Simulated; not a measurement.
Species: Au. Configuration: [Kr] 4d10 4f14 5s2 5p5 5d10 6s1 7s1 (not the ground configuration).

Calculated with a radial shooting solver on a logarithmic mesh with Libxc functionals: scalar-relativistic Kohn-Sham, BLYP, spin-unpolarised, spherical densities, finite nucleus; Fermi nuclear charge, rms radius 5.4371 fm.

Energy parts (hartree):
total: -19006.2994
kinetic: 21254.3007
electron-nucleus: -47253.5604
Hartree: 7355.6828
exchange-correlation: -362.7225

Orbitals (lengths in bohr, moments of r in powers of bohr; r(max) is where P^2 peaks):
1s: occ. 2; eigenvalue (hartree) -2967.903; <r> 0.01687; <r^2> 0.0003933; r(max) 0.01042
2s: occ. 2; eigenvalue (hartree) -524.0228; <r> 0.07113; <r^2> 0.005996; r(max) 0.06018
2p: occ. 6; eigenvalue (hartree) -453.2488; <r> 0.06424; <r^2> 0.005046; r(max) 0.04981
3s: occ. 2; eigenvalue (hartree) -123.9755; <r> 0.1839; <r^2> 0.03867; r(max) 0.1697
3p: occ. 6; eigenvalue (hartree) -103.4368; <r> 0.1851; <r^2> 0.03974; r(max) 0.1690
3d: occ. 10; eigenvalue (hartree) -81.44904; <r> 0.1677; <r^2> 0.03291; r(max) 0.1376
4s: occ. 2; eigenvalue (hartree) -27.20334; <r> 0.4071; <r^2> 0.1870; r(max) 0.3827
4p: occ. 6; eigenvalue (hartree) -20.46547; <r> 0.4335; <r^2> 0.2136; r(max) 0.4027
4d: occ. 10; eigenvalue (hartree) -12.36357; <r> 0.4583; <r^2> 0.2427; r(max) 0.4103
5s: occ. 2; eigenvalue (hartree) -4.33704; <r> 0.9227; <r^2> 0.9549; r(max) 0.8460
4f: occ. 14; eigenvalue (hartree) -3.36720; <r> 0.4978; <r^2> 0.3001; r(max) 0.3753
5p: occ. 5; eigenvalue (hartree) -2.53470; <r> 1.063; <r^2> 1.278; r(max) 0.9488
5d: occ. 10; eigenvalue (hartree) -0.53503; <r> 1.510; <r^2> 2.695; r(max) 1.192
6s: occ. 1; eigenvalue (hartree) -0.39594; <r> 2.581; <r^2> 7.571; r(max) 2.189
7s: occ. 1; eigenvalue (hartree) -0.05199; <r> 7.952; <r^2> 71.00; r(max) 7.006

The highest occupied level is 7s at -1.415 eV. The density falls to 0.001 e/bohr^3 at r = 4.04 bohr. Summed over all electrons, <r^2> = 122.8 bohr^2, which gives a Langevin (diamagnetic) susceptibility term of -97.3 x 10^-6 cm^3/mol. The electron density at the nucleus is 2.303e+06 e/bohr^3 (large components only).

Time and hardware: the calculation behind this took 0.15 s on one thread (processor not recorded).
